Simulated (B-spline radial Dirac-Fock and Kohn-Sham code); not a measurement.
## Atomic SCF run for Es²⁺

ΔSCF core binding energies without Breit or QED terms, calculated with an atomic code on a B-spline grid. Keys: rel is the Hamiltonian (dirac, or spin-free x2c and nr, where L3 and M5 stand for the whole 2p and 3d shells), method is hf or an exchange,correlation pair (spin-unpolarised, also for the hole states), nuc the nuclear model, radius_factor scales its radius, rmax is the box in bohr, h the logarithmic mesh step, order the B-spline order, points the quadrature points per cell, c_factor scales the speed of light, and damp, ndamp, maxit and tol steer the iteration. The run stops when the commutator error falls below 10·tol·max(1, Z/10), or the numerical noise floor, and the energy has settled to about 1e-8 Ha; the virial ratio is −V/T.

Input (task.json):

```json
{"items": [{"Z": 99, "q": 2, "cfg": [[1, 0, 2], [2, 0, 2], [2, 1, 6], [3, 0, 2], [3, 1, 6], [3, 2, 10], [4, 0, 2], [4, 1, 6], [4, 2, 10], [4, 3, 14], [5, 0, 2], [5, 1, 6], [5, 2, 10], [5, 3, 11], [6, 0, 2], [6, 1, 6]], "A": 252, "rrms": 5.8505, "do": "settings", "holes": ["K", "L3", "M5"],
  "settings": [{"rel": "dirac", "method": "hf", "nuc": "fermi", "radius_factor": 1.0, "rmax": 25.0, "h": 0.3, "order": 8, "points": 10, "c_factor": 1.0, "maxit": 60, "damp": 0.0, "ndamp": 3, "tol": 0.0001}]}]}
```

Command: `python xray2_run.py task.json out`

Ground-state iterations:

```
iter   energy (Ha)        error
   1   -33937.43534910  4.86e+00
   2   -33945.24609104  6.67e-01
   3   -33900.55638186  1.02e+00
   4   -33925.69324557  1.30e+00
   5   -33877.26218134  1.55e+00
   6   -33950.37297715  3.42e-01
   7   -33951.77585141  1.45e-01
   8   -33952.15173759  8.61e-03
   9   -33952.15395231  4.86e-03
  10   -33952.15425908  1.37e-03
  11   -33952.15429592  4.04e-05
  12   -33952.15429595  2.99e-05
```

The ground state converged in 12 iterations, with total energy -33952.15430 Ha, virial ratio 1.78306 and highest orbital energy -25.03 eV. ΔSCF binding energies: K (1s) 139368.5 eV, L3 (2p3/2) 20477.3 eV, M5 (3d5/2) 4398.1 eV.
